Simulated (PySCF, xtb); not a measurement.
B(H)(F)2(HOMe) (CH₅BF₂O), SMILES CO.FBF (of its parts, which are bonded in the computed structure), neutral, multiplicity 1.

Harmonic wavenumbers (cm⁻¹) from GFN2-xTB run with xtb at its own minimum, in rising order: 36, 157, 205, 305, 335, 425, 522, 715, 911, 987, 1008, 1040, 1045, 1133, 1158, 1265, 1398, 1448, 1466, 2587, 3004, 3007, 3059, 3451.

Q: What does PBE-D3(BJ)/def2-SVP in PySCF give at its own minimum? (The exact figures need the calculation; the answer reports its results.)

A: 63, 148, 181, 299, 333, 461, 573, 631, 955, 1027, 1034, 1041, 1107, 1132, 1280, 1313, 1396, 1413, 1434, 2500, 2988, 3091, 3126, 3681. Paired by order, the mean absolute difference is 47 cm⁻¹ and the zero-point energies are 43.8 and 44.6 kcal/mol.
